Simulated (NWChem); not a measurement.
```tsv
	SMILES	formula	geometry optimised at
A	F[SiH2]N	SiNH4F	PBE-D3(BJ)/def2-SVP
B	C/C(F)=C(\F)Cl	C3H3ClF2	PBE0/def2-SVP
C	[Si](F)(Cl)(F)C#C	C2HClF2Si	PBE0/def2-SVP
D	N[SiH](N)Cl	SiN2H5Cl	PBE0/def2-SVP
```

Rank by solvation free energy in water, lowest first, as NWChem gives it at M05-2X/6-31G* with SMD on gas-phase geometries. Flexible species stand in one conformer each, which need not be the lowest.

D (-4.9 kcal/mol), A (-2.4 kcal/mol), C (0.7 kcal/mol), B (1.4 kcal/mol)
